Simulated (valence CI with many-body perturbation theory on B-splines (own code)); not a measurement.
**Th⁵¹⁺: calculated level list**

Level of theory: configuration interaction combined with many-body perturbation theory (CI+MBPT): three valence electrons over a frozen Dirac-Fock core [Kr], a basis of 7 s, 7 p, 8 d, 6 f, 4 g, 1 h functions for each j, with the one-electron correlation potential Σ1 (screened to all orders), the two-electron term Σ2, the three-electron term Σ3, Breit, model QED; selected single and double excitations, second order for the rest, scaled by the run's own slope (own B-spline code, finite nucleus).

The last digits are not significant, and no measured levels were compared; by estimate large intervals hold to a few tenths of a per cent, small ones and those within an open d or f shell to about a per cent. Only levels of the ground parity were solved; by the run's estimate the other parity begins above the list, which can be wrong where configurations are misplaced.

Levels 1 to 19 of 19, with energies above the lowest level, (4d3/2^3) J=3/2. "Leading %" is the weight of the configuration and term that name the level; weights of strongly mixed levels are sums over their largest components and can fall short, so below about 35 % the name and the second component can differ from the true leading terms, or belong to a minority configuration. In the jj column 3d3/2^4 stands for four electrons in 3d with j = 3/2. Lifetimes count E1, E2, E3, M1 and M2 decay at the calculated energies, and are blank where another channel may lead or the interval is too uncertain; long ones can be off by a factor of two.

```tsv
No.	Configuration	Term	J	E (cm⁻¹)	Leading %	Second component	Lifetime	g	Leading jj
1	4d3	2D	3/2	0	41	41 % 4d3 4F		0.744	4d3/2^3 (99 %)
2	4d3	4F	5/2	387160	80	18 % 4d3 2D	771 ns	1.059	4d3/2^2 4d5/2 (99 %)
3	4d3	4P	3/2	410170	38	34 % 4d3 4F	987 ns	1.162	4d3/2^2 4d5/2 (99 %)
4	4d3	2H	9/2	431320	49	41 % 4d3 2G		1.029	4d3/2^2 4d5/2 (100 %)
5	4d3	2G	7/2	431960	50	28 % 4d3 4F	523 μs	1.034	4d3/2^2 4d5/2 (99 %)
6	4d3	4P	1/2	433400	56	43 % 4d3 2P	2.64 μs	1.792	4d3/2^2 4d5/2 (100 %)
7	4d3	2D	5/2	531000	49	27 % 4d3 4P	9.80 μs	1.216	4d3/2^2 4d5/2 (98 %)
8	4d3	4F	7/2	811030	70	27 % 4d3 2G	446 ns	1.134	4d3/2 4d5/2^2 (99 %)
9	4d3	4F	9/2	833190	49	40 % 4d3 2H	757 ns	1.132	4d3/2 4d5/2^2 (99 %)
10	4d3	4P	3/2	850250	40	37 % 4d3 2D	399 ns	1.103	4d3/2 4d5/2^2 (100 %)
11	4d3	2P	1/2	863110	56	43 % 4d3 4P	596 ns	1.532	4d3/2 4d5/2^2 (100 %)
12	4d3	4P	5/2	865120	46	32 % 4d3 2D	708 ns	1.323	4d3/2 4d5/2^2 (98 %)
13	4d3	2H	11/2	872830	100		1.95 μs	1.084	4d3/2 4d5/2^2 (100 %)
14	4d3	2F	5/2	906580	44	43 % 4d3 2D	1.21 μs	1.080	4d3/2 4d5/2^2 (99 %)
15	4d3	2F	7/2	906970	76	22 % 4d3 2G	1.54 μs	1.081	4d3/2 4d5/2^2 (99 %)
16	4d3	2D	3/2	990790	83	13 % 4d3 2P	857 ns	0.860	4d3/2 4d5/2^2 (98 %)
17	4d3	2G	9/2	1256600	48	41 % 4d3 4F	390 ns	1.172	4d5/2^3 (99 %)
18	4d3	2P	3/2	1309600	44	38 % 4d3 2D	374 ns	1.162	4d5/2^3 (99 %)
19	4d3	2D	5/2	1351700	58	21 % 4d3 2F	327 ns	1.174	4d5/2^3 (98 %)
```

The ionisation energy to 4d2 3F_2 of the next ion comes out as 2937.3 eV (NIST: 2935 ± 4 eV (theoretical)). All 19 levels together are meant to be complete up to 1405800 cm⁻¹.

Cost: the calculation behind this took 38 s (wall time) on one thread of Arm Neoverse V1. The host was shared with other jobs, which can slow a run.
